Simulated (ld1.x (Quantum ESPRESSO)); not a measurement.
## LDA (PZ) TM dataset for antimony, fully relativistic all-electron reference.

The input file (ld1.x (Quantum ESPRESSO) 7.5):

```
&input
   title='Sb', zed=51., rel=2, dft='PZ', iswitch=3,
   config='[Kr] 4d10 5s2 5p1', rel_dist='average',
   nld=5, rlderiv=1.65, eminld=-14.0, emaxld=5.0, deld=0.04
 /
 &inputp
   pseudotype=2, tm=.true., lloc=2,
   nlcc=.false.,
   file_pseudopw='Sb.UPF', file_wfcaegen='ae.wfc', file_wfcncgen='nc.wfc', file_beta='beta', file_chi='chi'
 /
3
4S  1  0   2.00   0.00  1.15  1.15  0.0
4P  2  1   6.00   0.00  1.50  1.50  0.0
4D  3  2  10.00   0.00  1.45  1.45  0.0
 &test
   configts(1)='4s2 4p6 4d10 5s2 5p1'
 /
```

Command:

```bash
ld1.x < Sb.in > Sb.out
```

The program printed (shortened: banner, matrices, multipoles, cross overlaps and the repeated all-electron block are left out):

```
Program LD1 v.7.5
     --------------------------- All-electron run ----------------------------

     Sb
     dirac relativistic calculation

     atomic number is 51.00
     dft =PZ   lsd =0 sic =0 latt =0  beta=0.20 tr2=1.0E-14
     Exchange-correlation= PZ
                           (   1   1   0   0   0   0   0)
     mesh =1243 r(mesh) =  98.80758 a.u. xmin = -7.00 dx = 0.01250
     1 Ry =  13.60569312 eV, c = 137.03599908

     n l j   nl                  e(Ry)          e(Ha)          e(eV)
     Spin orbit split results
     1 0 0.5 1S 1( 2.00)     -2224.7272     -1112.3636    -30268.9561
     2 0 0.5 2S 1( 2.00)      -339.6661      -169.8330     -4621.3924
     2 1 0.5 2P 1( 2.00)      -318.0284      -159.0142     -4326.9972
     2 1 1.5 2P 1( 4.00)      -299.5459      -149.7730     -4075.5298
     3 0 0.5 3S 1( 2.00)       -67.6572       -33.8286      -920.5238
     3 1 0.5 3P 1( 2.00)       -58.7988       -29.3994      -799.9984
     3 1 1.5 3P 1( 4.00)       -55.3892       -27.6946      -753.6087
     4 0 0.5 4S 1( 2.00)       -12.2678        -6.1339      -166.9123
     4 1 0.5 4P 1( 2.00)        -9.2662        -4.6331      -126.0733
     4 1 1.5 4P 1( 4.00)        -8.6280        -4.3140      -117.3898
     3 2 1.5 3D 1( 4.00)       -39.6864       -19.8432      -539.9605
     3 2 2.5 3D 1( 6.00)       -38.9770       -19.4885      -530.3084
     4 2 1.5 4D 1( 4.00)        -3.8744        -1.9372       -52.7145
     4 2 2.5 4D 1( 6.00)        -3.7818        -1.8909       -51.4543
     5 0 0.5 5S 1( 2.00)        -2.1909        -1.0954       -29.8086
     5 1 0.5 5P 1( 0.33)        -1.5461        -0.7730       -21.0355
     5 1 1.5 5P 1( 0.67)        -1.4795        -0.7397       -20.1295
     Averaged results
     1 0     1S 1( 2.00)     -2224.7272     -1112.3636    -30268.9561
     2 0     2S 1( 2.00)      -339.6661      -169.8330     -4621.3924
     2 1     2P 1( 6.00)      -305.7068      -152.8534     -4159.3523
     3 0     3S 1( 2.00)       -67.6572       -33.8286      -920.5238
     3 1     3P 1( 6.00)       -56.5257       -28.2629      -769.0720
     4 0     4S 1( 2.00)       -12.2678        -6.1339      -166.9123
     4 1     4P 1( 6.00)        -8.8407        -4.4204      -120.2843
     3 2     3D 1(10.00)       -39.2607       -19.6304      -534.1692
     4 2     4D 1(10.00)        -3.8189        -1.9094       -51.9584
     5 0     5S 1( 2.00)        -2.1909        -1.0954       -29.8086
     5 1     5P 1( 1.00)        -1.5017        -0.7508       -20.4315

     final scf error:  5.5E-15 reached in  30 iterations

     Etot =  -12954.196168 Ry,   -6477.098084 Ha, -176250.817714 eV

     Ekin =   13666.798639 Ry,    6833.399319 Ha,  185946.268250 eV
     Encl =  -31401.775224 Ry,  -15700.887612 Ha, -427242.917215 eV
     Eh   =    5109.814437 Ry,    2554.907218 Ha,   69522.567144 eV
     Exc  =    -329.034019 Ry,    -164.517010 Ha,   -4476.735894 eV

     normalization and overlap integrals

     s(1S/1S) =  1.000000  <r> =   0.0284  <r2> =    0.0011  r(max) =   0.0184
     s(2S/2S) =  1.000000  <r> =   0.1223  <r2> =    0.0177  r(max) =   0.1034
     s(2P/2P) =  1.000000  <r> =   0.1033  <r2> =    0.0131  r(max) =   0.0805
     s(2P/2P) =  1.000000  <r> =   0.1088  <r2> =    0.0144  r(max) =   0.0846
     s(3S/3S) =  1.000000  <r> =   0.3308  <r2> =    0.1252  r(max) =   0.2991
     s(3P/3P) =  1.000000  <r> =   0.3212  <r2> =    0.1199  r(max) =   0.2881
     s(3P/3P) =  1.000000  <r> =   0.3326  <r2> =    0.1284  r(max) =   0.2954
     s(4S/4S) =  1.000000  <r> =   0.7905  <r2> =    0.7075  r(max) =   0.7266
     s(4P/4P) =  1.000000  <r> =   0.8319  <r2> =    0.7907  r(max) =   0.7450
     s(4P/4P) =  1.000000  <r> =   0.8615  <r2> =    0.8480  r(max) =   0.7735
     s(3D/3D) =  1.000000  <r> =   0.3035  <r2> =    0.1094  r(max) =   0.2419
     s(3D/3D) =  1.000000  <r> =   0.3071  <r2> =    0.1118  r(max) =   0.2449
     s(4D/4D) =  1.000000  <r> =   1.0188  <r2> =    1.2243  r(max) =   0.8442
     s(4D/4D) =  1.000000  <r> =   1.0318  <r2> =    1.2561  r(max) =   0.8549
     s(5S/5S) =  1.000000  <r> =   2.0816  <r2> =    4.8749  r(max) =   1.8325
     s(5P/5P) =  1.000000  <r> =   2.4244  <r2> =    6.6441  r(max) =   2.1026
     s(5P/5P) =  1.000000  <r> =   2.5067  <r2> =    7.0962  r(max) =   2.1829

     ------------------------ End of All-electron run ------------------------

     --------------------- Generating NC pseudopotential ---------------------

      Generating local pot.: lloc=2, j= 1.50, matching radius rcloc =   1.4500

      Generating local pot.: lloc=2, j= 2.50, matching radius rcloc =   1.4500

     Fully relativistic calculation: |psi|^2

     Wfc 4S LC norm =  0.99939693 SC norm =  0.00060279 missing  0.00000029

     Wfc 4P LC norm =  0.99945820 SC norm =  0.00054154 missing  0.00000026

     Wfc 4P LC norm =  0.99948895 SC norm =  0.00051006 missing  0.00000100

      Wfc   4S  rcut= 1.154  Using Troullier-Martins method

      Wfc   4P  rcut= 1.482  Using Troullier-Martins method

      Wfc   4P  rcut= 1.482  Using Troullier-Martins method

     ------------------- End of pseudopotential generation -------------------

     Computing logarithmic derivative in   1.64780

       Warning: n=2, l=1 expected 0 nodes, found 1
       Setting wfc to zero for this iteration
       (This warning will only be printed once per wavefunction)

     Computing logarithmic derivative in   1.64780
     Computing the partial wave expansion
     R is outside the sphere for l=    0 j= 0.50
     R is outside the sphere for l=    1 j= 0.50
     R is outside the sphere for l=    1 j= 1.50
       no projector for channel:   2
       no projector for channel:   2

     ---------------------- Testing the pseudopotential ----------------------

     Sb
     dirac relativistic calculation

     atomic number is 51.00   valence charge is 23.00
     dft =PZ   lsd =0 sic =0 latt =0  beta=0.20 tr2=1.0E-14
     mesh =1243 r(mesh) =  98.80758 xmin = -7.00 dx = 0.01250

     n l  j  nl             e AE (Ry)       e PS (Ry)    De AE-PS (Ry)
     1 0 0.5 4S   1( 2.00)      -12.26782      -12.26783        0.00001
     2 1 0.5 4P   1( 2.00)       -9.26622       -9.26621       -0.00001
     2 1 1.5 4P   1( 4.00)       -8.62799       -8.62799       -0.00000
     3 2 1.5 4D   1( 4.00)       -3.87445       -3.81848       -0.05597  !
     3 2 2.5 4D   1( 6.00)       -3.78182       -3.81848        0.03665  !
     2 0 0.5 5S   1( 2.00)       -2.19089       -2.29675        0.10586  !
     3 1 0.5 5P   1( 0.33)       -1.54608       -1.56591        0.01984  !
     3 1 1.5 5P   1( 0.67)       -1.47949       -1.49904        0.01955  !

     eps = 2.6E-15  iter = 12

     Etot =  -12954.196168 Ry,   -6477.098084 Ha, -176250.817714 eV
     Etotps =  -481.218492 Ry,    -240.609246 Ha,   -6547.311128 eV

     Ekin =     172.567755 Ry,      86.283877 Ha,    2347.903916 eV
     Encl =   -1017.607882 Ry,    -508.803941 Ha,  -13845.260555 eV
     Ehrt =     370.883565 Ry,     185.441782 Ha,    5046.127965 eV
     Ecxc =     -36.562231 Ry,     -18.281115 Ha,    -497.454490 eV
     Epseu=      29.500301 Ry,      14.750150 Ha,     401.372037 eV

     ---------------------- End of pseudopotential test ----------------------
```

Generation and configuration tests took about 2.5 s on one core of a shared server CPU.

Transferability test of the new file with ld1.x, input:

```
&input
   title='Sb', zed=51., rel=2, dft='PZ', iswitch=2,
   config='[Kr] 4d10 5s2 5p1', rel_dist='average'
 /
 &test
   file_pseudo='Sb.UPF', nconf=8,
   configts(1)='4s2 4p6 4d10 5s2 5p1',
   configts(2)='4s2 4p6 4d10 5s2 5p3',
   configts(3)='4s2 4p6 4d10 5s2 5p2',
   configts(4)='4s2 4p6 4d10 5s2 5p0',
   configts(5)='4s2 4p6 4d10 5s2 5p2.5',
   configts(6)='4s1 4p6 4d10 5s2 5p3',
   configts(7)='4s2 4p6 4d9 5s2 5p3',
   configts(8)='4s2 4p6 4d9 5s2 5p4'
 /
```

```bash
ld1.x < Sb.test.in > Sb.test.out
```

Pseudopotential blocks of its output, shortened (energy terms left out; the distinct warnings before each block abridged to one line each):

```
     Warning: n=2, l=1 expected 0 nodes, found 1
     ---------------------- Testing the pseudopotential ----------------------

     n l  j  nl             e AE (Ry)       e PS (Ry)    De AE-PS (Ry)
     1 0 0.5 4S   1( 2.00)      -12.26782      -12.26783        0.00001
     2 1 0.5 4P   1( 2.00)       -9.26622       -9.26621       -0.00001
     2 1 1.5 4P   1( 4.00)       -8.62799       -8.62799       -0.00000
     3 2 1.5 4D   1( 4.00)       -3.87445       -3.81848       -0.05597  !
     3 2 2.5 4D   1( 6.00)       -3.78182       -3.81848        0.03665  !
     2 0 0.5 5S   1( 2.00)       -2.19089       -2.29675        0.10586  !
     3 1 0.5 5P   1( 0.33)       -1.54608       -1.56591        0.01984  !
     3 1 1.5 5P   1( 0.67)       -1.47949       -1.49904        0.01955  !

     eps = 2.6E-15  iter = 12

     Etot =  -12954.196168 Ry,   -6477.098084 Ha, -176250.817714 eV
     Etotps =  -481.218492 Ry,    -240.609246 Ha,   -6547.311128 eV

     ---------------------- End of pseudopotential test ----------------------

          Warning: n=1, l=0 expected 0 nodes, found 1
     ---------------------- Testing the pseudopotential ----------------------

     n l  j  nl             e AE (Ry)       e PS (Ry)    De AE-PS (Ry)
     1 0 0.5 4S   1( 2.00)      -10.90450      -10.89006       -0.01444  !
     2 1 0.5 4P   1( 2.00)       -7.90360       -7.88913       -0.01447  !
     2 1 1.5 4P   1( 4.00)       -7.26590       -7.25132       -0.01457  !
     3 2 1.5 4D   1( 4.00)       -2.51883       -2.44860       -0.07023  !
     3 2 2.5 4D   1( 6.00)       -2.42682       -2.44860        0.02178  !
     2 0 0.5 5S   1( 2.00)       -0.96110       -1.03979        0.07869  !
     3 1 0.5 5P   1( 1.00)       -0.39946       -0.40634        0.00688  !
     3 1 1.5 5P   1( 2.00)       -0.35302       -0.35970        0.00668  !

     eps = 2.3E-15  iter = 21

     Etot =  -12956.019884 Ry,   -6478.009942 Ha, -176275.630632 eV
     Etotps =  -483.067993 Ry,    -241.533996 Ha,   -6572.474866 eV
     dEtot_ae =      -1.823716 Ry
     dEtot_ps =      -1.849501 Ry,   Delta E=       0.025785 Ry

     ---------------------- End of pseudopotential test ----------------------

          ---------------------- Testing the pseudopotential ----------------------

     n l  j  nl             e AE (Ry)       e PS (Ry)    De AE-PS (Ry)
     1 0 0.5 4S   1( 2.00)      -11.53508      -11.52720       -0.00788  !
     2 1 0.5 4P   1( 2.00)       -8.53398       -8.52612       -0.00786  !
     2 1 1.5 4P   1( 4.00)       -7.89613       -7.88824       -0.00789  !
     3 2 1.5 4D   1( 4.00)       -3.14693       -3.08341       -0.06352  !
     3 2 2.5 4D   1( 6.00)       -3.05470       -3.08341        0.02871  !
     2 0 0.5 5S   1( 2.00)       -1.53941       -1.63010        0.09069  !
     3 1 0.5 5P   1( 0.67)       -0.93781       -0.95072        0.01290  !
     3 1 1.5 5P   1( 1.33)       -0.88164       -0.89429        0.01265  !

     eps = 1.8E-15  iter = 14

     Etot =  -12955.392335 Ry,   -6477.696168 Ha, -176267.092403 eV
     Etotps =  -482.430782 Ry,    -241.215391 Ha,   -6563.805173 eV
     dEtot_ae =      -1.196168 Ry
     dEtot_ps =      -1.212290 Ry,   Delta E=       0.016122 Ry

     ---------------------- End of pseudopotential test ----------------------

          ---------------------- Testing the pseudopotential ----------------------

     n l  j  nl             e AE (Ry)       e PS (Ry)    De AE-PS (Ry)
     1 0 0.5 4S   1( 2.00)      -13.08231      -13.09180        0.00949  !
     2 1 0.5 4P   1( 2.00)      -10.07979      -10.08911        0.00932  !
     2 1 1.5 4P   1( 4.00)       -9.44092       -9.45023        0.00931  !
     3 2 1.5 4D   1( 4.00)       -4.68050       -4.63300       -0.04751  !
     3 2 2.5 4D   1( 6.00)       -4.58726       -4.63300        0.04573  !
     2 0 0.5 5S   1( 2.00)       -2.89495       -3.01909        0.12414  !
     3 1 0.5 5P   1( 0.00)       -2.20422       -2.23139        0.02717  !
     3 1 1.5 5P   1( 0.00)       -2.12628       -2.15310        0.02682  !

     eps = 9.3E-15  iter = 13

     Etot =  -12952.372527 Ry,   -6476.186263 Ha, -176226.005814 eV
     Etotps =  -479.371537 Ry,    -239.685769 Ha,   -6522.182027 eV
     dEtot_ae =       1.823641 Ry
     dEtot_ps =       1.846955 Ry,   Delta E=      -0.023314 Ry

     ---------------------- End of pseudopotential test ----------------------

          ---------------------- Testing the pseudopotential ----------------------

     n l  j  nl             e AE (Ry)       e PS (Ry)    De AE-PS (Ry)
     1 0 0.5 4S   1( 2.00)      -11.20513      -11.19382       -0.01131  !
     2 1 0.5 4P   1( 2.00)       -8.20417       -8.19286       -0.01131  !
     2 1 1.5 4P   1( 4.00)       -7.56641       -7.55504       -0.01138  !
     3 2 1.5 4D   1( 4.00)       -2.81853       -2.75155       -0.06698  !
     3 2 2.5 4D   1( 6.00)       -2.72644       -2.75155        0.02511  !
     2 0 0.5 5S   1( 2.00)       -1.23933       -1.32360        0.08427  !
     3 1 0.5 5P   1( 0.83)       -0.65828       -0.66804        0.00976  !
     3 1 1.5 5P   1( 1.67)       -0.60705       -0.61659        0.00954  !

     eps = 6.5E-15  iter = 13

     Etot =  -12955.772681 Ry,   -6477.886341 Ha, -176272.267275 eV
     Etotps =  -482.816704 Ry,    -241.408352 Ha,   -6569.055913 eV
     dEtot_ae =      -1.576514 Ry
     dEtot_ps =      -1.598212 Ry,   Delta E=       0.021699 Ry

     ---------------------- End of pseudopotential test ----------------------

          ---------------------- Testing the pseudopotential ----------------------

     n l  j  nl             e AE (Ry)       e PS (Ry)    De AE-PS (Ry)
     1 0 0.5 4S   1( 1.00)      -12.20897      -12.16905       -0.03992  !
     2 1 0.5 4P   1( 2.00)       -9.18449       -9.14552       -0.03897  !
     2 1 1.5 4P   1( 4.00)       -8.52999       -8.49166       -0.03832  !
     3 2 1.5 4D   1( 4.00)       -3.70177       -3.59858       -0.10319  !
     3 2 2.5 4D   1( 6.00)       -3.60311       -3.59858       -0.00453
     2 0 0.5 5S   1( 2.00)       -1.71116       -1.82815        0.11699  !
     3 1 0.5 5P   1( 1.00)       -1.05712       -1.06991        0.01279  !
     3 1 1.5 5P   1( 2.00)       -0.99073       -1.00393        0.01319  !

     eps = 8.0E-15  iter = 27

     Etot =  -12944.476630 Ry,   -6472.238315 Ha, -176118.576662 eV
     Etotps =  -471.550962 Ry,    -235.775481 Ha,   -6415.777679 eV
     dEtot_ae =       9.719538 Ry
     dEtot_ps =       9.667530 Ry,   Delta E=       0.052008 Ry

     ---------------------- End of pseudopotential test ----------------------

          ---------------------- Testing the pseudopotential ----------------------

     n l  j  nl             e AE (Ry)       e PS (Ry)    De AE-PS (Ry)
     1 0 0.5 4S   1( 2.00)      -12.08282      -12.03996       -0.04286  !
     2 1 0.5 4P   1( 2.00)       -9.06673       -9.02711       -0.03963  !
     2 1 1.5 4P   1( 4.00)       -8.41862       -8.38089       -0.03772  !
     3 2 1.5 4D   1( 3.60)       -3.61423       -3.52193       -0.09231  !
     3 2 2.5 4D   1( 5.40)       -3.51752       -3.52193        0.00440
     2 0 0.5 5S   1( 2.00)       -1.70211       -1.80940        0.10729  !
     3 1 0.5 5P   1( 1.00)       -1.05247       -1.06546        0.01299  !
     3 1 1.5 5P   1( 2.00)       -0.98675       -1.00003        0.01328  !

     eps = 1.6E-15  iter = 14

     Etot =  -12953.023301 Ry,   -6476.511650 Ha, -176234.860046 eV
     Etotps =  -480.095306 Ry,    -240.047653 Ha,   -6532.029408 eV
     dEtot_ae =       1.172867 Ry
     dEtot_ps =       1.123186 Ry,   Delta E=       0.049681 Ry

     ---------------------- End of pseudopotential test ----------------------

          ---------------------- Testing the pseudopotential ----------------------

     n l  j  nl             e AE (Ry)       e PS (Ry)    De AE-PS (Ry)
     1 0 0.5 4S   1( 2.00)      -11.42604      -11.37745       -0.04859  !
     2 1 0.5 4P   1( 2.00)       -8.41028       -8.36485       -0.04542  !
     2 1 1.5 4P   1( 4.00)       -7.76240       -7.71880       -0.04360  !
     3 2 1.5 4D   1( 3.60)       -2.96031       -2.86213       -0.09819  !
     3 2 2.5 4D   1( 5.40)       -2.86382       -2.86213       -0.00169
     2 0 0.5 5S   1( 2.00)       -1.09743       -1.19257        0.09514  !
     3 1 0.5 5P   1( 1.33)       -0.48382       -0.49102        0.00720  !
     3 1 1.5 5P   1( 2.67)       -0.42753       -0.43499        0.00745  !

     eps = 1.3E-15  iter = 19

     Etot =  -12953.744448 Ry,   -6476.872224 Ha, -176244.671750 eV
     Etotps =  -480.826631 Ry,    -240.413315 Ha,   -6541.979583 eV
     dEtot_ae =       0.451720 Ry
     dEtot_ps =       0.391861 Ry,   Delta E=       0.059859 Ry

     ---------------------- End of pseudopotential test ----------------------
```
